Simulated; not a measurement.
Reaction (ligand exchange at the Si–O bond): `CO[SiH](O)S` + H–F → `CO[SiH](F)S` + H₂O

Computed with an electronic-structure code on PBE0-D4/def2-TZVP structures; ΔE is electronic, products minus reactants. CCSD(T)/CBS is the MP2 limit (def2-TZVPP, def2-QZVPP) plus CCSD(T) − MP2 in def2-TZVPP, frozen cores. This one scheme is used for every species. Functionals use def2-TZVPP. B3LYP here is the variant with VWN-RPA as its local correlation; programs differ in this. Each species was taken in one conformer, which may not be the lowest.

```json
{"level": "B3LYP-D4", "ΔE (kJ/mol)": "-40.5"}
{"level": "ωB97M-V", "ΔE (kJ/mol)": "-40.5"}
{"level": "PBE", "ΔE (kJ/mol)": "-40.8"}
{"level": "PBE0", "ΔE (kJ/mol)": "-39.6"}
{"level": "B3LYP", "ΔE (kJ/mol)": "-44.8"}
{"level": "CCSD/def2-TZVPP", "ΔE (kJ/mol)": "-39.7"}
{"level": "CCSD(T)/def2-TZVPP", "ΔE (kJ/mol)": "-38.4"}
{"level": "SCS-MP2/def2-QZVPP", "ΔE (kJ/mol)": "-40.3"}
```

Q: What does CCSD(T)/CBS give? (An estimate is asked.)

A: The calculation gave: -39.4 kJ/mol. The listed levels differ from it by -1.1, -1.1, -1.4, -0.2, -5.4, -0.3, 1.0, -0.9 kJ/mol.

Largest T1 diagnostic among the species: 0.012.

In def2-TZVPP, CCSD(T) changes the Hartree–Fock value by +7.9 kJ/mol (the triples alone add +1.3 kJ/mol) and MP2 changes it by +10.1 kJ/mol. The D4 term adds +4.4 kJ/mol with B3LYP and +2.4 kJ/mol with PBE0; it sums over pairs of atoms, weighted by their polarisabilities, and B3LYP, whose exchange is more repulsive, gets the larger term.

CCSD(T)/CBS has its own doubt, a few kJ/mol and more with outer-core shells, so smaller differences from it don't rank the levels.

Wall times of runs on species here (2 to 11 atoms): B97M-V/def2-TZVPP single point (3 runs), 0.45 to 8 s each; PBE0-D4/def2-TZVPP single point (4 runs), 0.15 to 3.6 s each; wB97M-V/def2-TZVPP single point (4 runs), 0.55 to 14 s each; CCSD(T)/def2-TZVPP single point (4 runs), 0.25 s to 3.3 min each. They ran on 2 to 4 threads of Arm Neoverse V1 or Intel Xeon at 2.8 GHz (where recorded). Some hosts were shared, and the program was a development build.
